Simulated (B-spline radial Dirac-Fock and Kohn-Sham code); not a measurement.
## Photoemission from U at 1470 eV, detector at θ = 54.7°, φ = 0°

System: the free uranium atom, configuration 1s2 2s2 2p6 3s2 3p6 3d10 4s2 4p6 4d10 4f14 5s2 5p6 5d10 5f3 6s2 6p6 6d1 7s2. Calculated with a radial finite-basis atomic code, using Dirac-Hartree-Slater photoionisation with a Latter tail; cross sections with all multipoles, angular parameters from the dipole term and its interference with E2. Thresholds are tabulated edges, those marked * orbital energies of the model. For linearly polarised light dσ/dΩ = σ/(4π) [1 + β P₂(cos θ) + (δ + γ cos²θ) sin θ cos φ], with θ from the polarisation vector and φ the angle between the beam and the projection of the electron momentum on the plane normal to the polarisation. The dipole factor is 1 + βP₂ and the non-dipole term is the rest of the bracket. Open shells are filled statistically over j.

| subshell | threshold (eV) | σ (kb) | β | γ | δ | dipole factor | non-dipole term | dσ/dΩ (kb/sr) |
| --- | --- | --- | --- | --- | --- | --- | --- | --- |
| 4s | 1439.0 | 27.0 | 1.41 | 0.91 | 0.011 | 1.001 | +0.258 | 2.71 |
| 4p1/2 | 1271.0 | 23.1 | 0.24 | 0.02 | 0.212 | 1.000 | +0.179 | 2.16 |
| 4p3/2 | 1043.0 | 109 | 0.74 | 0.31 | 0.090 | 1.001 | +0.158 | 10.1 |
| 4d3/2 | 778.3 | 155 | 0.59 | 0.18 | 0.055 | 1.001 | +0.095 | 13.6 |
| 4d5/2 | 736.2 | 237 | 0.90 | 0.17 | 0.037 | 1.001 | +0.077 | 20.3 |
| 4f5/2 | 388.2 | 292 | 0.92 | 0.03 | 0.053 | 1.001 | +0.052 | 24.5 |
| 4f7/2 | 377.4 | 373 | 0.94 | 0.04 | 0.054 | 1.001 | +0.055 | 31.3 |
| 5s | 321.0 | 10.2 | 1.64 | 0.67 | 0.001 | 1.001 | +0.182 | 0.960 |
| 5p1/2 | 257.0 | 9.27 | 1.36 | 0.60 | 0.000 | 1.001 | +0.165 | 0.860 |
| 5p3/2 | 192.0 | 30.5 | 1.31 | 0.32 | 0.003 | 1.001 | +0.089 | 2.65 |
| 5d3/2 | 102.8 | 32.6 | 1.06 | 0.06 | -0.001 | 1.001 | +0.017 | 2.64 |
| 5d5/2 | 94.20 | 47.8 | 1.28 | 0.03 | 0.001 | 1.001 | +0.008 | 3.84 |
| 5f5/2 | 8.23* | 4.88 | 1.07 | 0.08 | 0.049 | 1.001 | +0.063 | 0.413 |
| 5f7/2 | 7.24* | 6.08 | 1.08 | 0.09 | 0.051 | 1.001 | +0.066 | 0.516 |
| 6s | 51.67* | 2.30 | 1.67 | 0.60 | 0.000 | 1.001 | +0.164 | 0.213 |
| 6p1/2 | 33.53* | 1.80 | 1.45 | 0.55 | -0.008 | 1.001 | +0.143 | 0.164 |
| 6p3/2 | 23.99* | 5.20 | 1.37 | 0.29 | -0.002 | 1.001 | +0.077 | 0.446 |
| 6d3/2 | 4.31* | 0.240 | 1.11 | 0.05 | -0.002 | 1.001 | +0.012 | 0.0194 |
| 6d5/2 | 3.72* | 0.317 | 1.31 | 0.02 | 0.000 | 1.001 | +0.004 | 0.0254 |
| 7s | 5.54* | 0.238 | 1.67 | 0.59 | 0.000 | 1.001 | +0.161 | 0.0220 |
